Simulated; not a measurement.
Method: the program with CAM-B3LYP-D3(BJ)/def2-SVPD // PBE0-D3(BJ)/def2-SVP. All species are isolated molecules in the gas phase.

Reference species: B12 (quasi-planar) (neutral, multiplicity 1).

```
Item             Result
-------------  --------
HOMO           -8.41 eV
LUMO           -2.45 eV
HOMO–LUMO gap   5.96 eV
```

Changed species: B36 (hexagon with a central hole).

Task: Predict the effect on the HOMO, LUMO and HOMO–LUMO gap.

Result: the HOMO goes up by 1.65 eV, to -6.76 eV; the LUMO falls by 0.59 eV, to -3.04 eV; the HOMO–LUMO gap falls by 2.23 eV, to 3.73 eV.
